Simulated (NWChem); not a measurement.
|  | SMILES | formula | geometry optimised at |
|---|---|---|---|
| A | [OH][Cd][F] | CdHOF | PBE0/def2-SVP |
| B | [CH3][Sb]([OH])[OH] | CH5O2Sb | PBE-D3(BJ)/def2-SVP |
| C | C[O][InH][OH] | CH5InO2 | PBE-D3(BJ)/def2-SVP |
| D | [CH3][AlH][S]C | C2H7AlS | B3LYP/6-31G* (spherical d) |

### Question
Rank by dipole moment, lowest first, as NWChem gives it at PW91/def2-SVP; def2 core potentials past Kr. Flexible species stand in one conformer each, which need not be the lowest.

### Answer
D (0.79 D), B (1.14 D), A (1.96 D), C (2.30 D)
